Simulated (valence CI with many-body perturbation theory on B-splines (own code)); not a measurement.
# Bh84+: calculated level list

Level of theory: valence CI with perturbative core correlation (CI+MBPT): five valence electrons over a frozen Dirac-Fock core [Ar], a basis of 7 s, 7 p, 8 d, 6 f, 4 g, 1 h functions for each j, with the one-electron correlation potential Σ1 (screened to all orders), the two-electron term Σ2, the three-electron term Σ3, Breit, model QED; selected single and double excitations, second order for the rest, scaled by the run's own slope (own B-spline code, finite nucleus).

No measured spectrum was set against this ion. As an estimate, large intervals hold to a few tenths of a per cent, small ones and those within an open d or f shell to about a per cent. Excitations out of the core, of the other parity, are not computed and may begin above about 415 eV (a cautious bound); beyond it only levels of the ground parity were kept, without lifetimes. Only levels of the ground parity were solved; by the run's estimate the other parity begins above the list, which can be wrong where configurations are misplaced.

Levels 1 to 22 of 22, with energies above the lowest level, (3d3/2^4 3d5/2) J=5/2. "Leading %" is the weight of the configuration and term that name the level; weights of strongly mixed levels are sums over their largest components and can fall short. In the jj column 3d3/2^4 stands for four electrons in 3d with j = 3/2. Lifetimes count E1, E2, E3, M1 and M2 decay at the calculated energies, and are blank where another channel may lead or the interval is too uncertain; long ones can be off by a factor of two.

| No. | Configuration | Term | J | E (Ry) | Leading % | Second component | g | Lifetime | Leading jj |
| --- | --- | --- | --- | --- | --- | --- | --- | --- | --- |
| 1 | 3d5 | 2D | 5/2 | 0.000 | 29 | 21 % 3d5 2F | 1.193 |  | 3d3/2^4 3d5/2 (100 %) |
| 2 | 3d5 | 6S | 5/2 | 28.138 | 27 | 26 % 3d5 4P | 1.287 | 1.25 ns | 3d3/2^3 3d5/2^2 (100 %) |
| 3 | 3d5 | 2H | 11/2 | 29.172 | 48 | 26 % 3d5 4G | 1.068 |  | 3d3/2^3 3d5/2^2 (100 %) |
| 4 | 3d5 | 4G | 7/2 | 29.274 | 28 | 28 % 3d5 2F | 1.147 | 3.10 ns | 3d3/2^3 3d5/2^2 (100 %) |
| 5 | 3d5 | 4D | 3/2 | 29.685 | 36 | 24 % 3d5 4P | 1.075 | 1.49 ns | 3d3/2^3 3d5/2^2 (100 %) |
| 6 | 3d5 | 2G | 9/2 | 30.060 | 39 | 22 % 3d5 4F | 1.107 | 4.22 μs | 3d3/2^3 3d5/2^2 (100 %) |
| 7 | 3d5 | 2D | 5/2 | 30.672 | 44 | 22 % 3d5 2F | 1.102 |  | 3d3/2^3 3d5/2^2 (100 %) |
| 8 | 3d5 | 2G | 7/2 | 31.118 | 38 | 38 % 3d5 2F | 1.039 |  | 3d3/2^3 3d5/2^2 (100 %) |
| 9 | 3d5 | 2S | 1/2 | 31.503 | 38 | 28 % 3d5 4P | 1.647 |  | 3d3/2^3 3d5/2^2 (99 %) |
| 10 | 3d5 | 2D | 3/2 | 33.673 | 69 | 14 % 3d5 4F | 0.802 |  | 3d3/2^3 3d5/2^2 (99 %) |
| 11 | 3d5 | 6S | 5/2 | 57.345 | 41 | 26 % 3d5 4G | 1.328 |  | 3d3/2^2 3d5/2^3 (100 %) |
| 12 | 3d5 | 4G | 11/2 | 58.112 | 52 | 48 % 3d5 2I | 1.077 |  | 3d3/2^2 3d5/2^3 (100 %) |
| 13 | 3d5 | 4D | 7/2 | 58.325 | 53 | 43 % 3d5 4G | 1.193 |  | 3d3/2^2 3d5/2^3 (100 %) |
| 14 | 3d5 | 4G | 9/2 | 58.442 | 66 | 34 % 3d5 2G | 1.124 |  | 3d3/2^2 3d5/2^3 (100 %) |
| 15 | 3d5 | 2I | 13/2 | 58.485 | 100 |  | 1.049 |  | 3d3/2^2 3d5/2^3 (100 %) |
| 16 | 3d5 | 4D | 1/2 | 59.402 | 80 | 20 % 3d5 2S | 0.373 |  | 3d3/2^2 3d5/2^3 (100 %) |
| 17 | 3d5 | 2F | 5/2 | 59.467 | 43 | 34 % 3d5 4D | 1.008 |  | 3d3/2^2 3d5/2^3 (100 %) |
| 18 | 3d5 | 4P | 3/2 | 59.492 | 54 | 36 % 3d5 4F | 1.136 |  | 3d3/2^2 3d5/2^3 (100 %) |
| 19 | 3d5 | 2H | 9/2 | 59.978 | 54 | 46 % 3d5 4F | 1.076 |  | 3d3/2^2 3d5/2^3 (100 %) |
| 20 | 3d5 | 2G | 7/2 | 60.226 | 61 | 36 % 3d5 2F | 0.961 |  | 3d3/2^2 3d5/2^3 (100 %) |
| 21 | 3d5 | 2D | 3/2 | 60.564 | 80 | 19 % 3d5 4D | 0.849 |  | 3d3/2^2 3d5/2^3 (99 %) |
| 22 | 3d5 | 4F | 5/2 | 60.743 | 66 | 27 % 3d5 2D | 1.035 |  | 3d3/2^2 3d5/2^3 (100 %) |

The ionisation energy to 3d4 3P_0 of the next ion comes out as 11979 eV (NIST: 11980 ± 200 eV (theoretical)). All 22 levels together are meant to be complete up to 30.538 Ry.

Timing: the calculation behind this took 36 s on one thread of Intel Xeon at 2.3 GHz. The host was shared with other jobs.
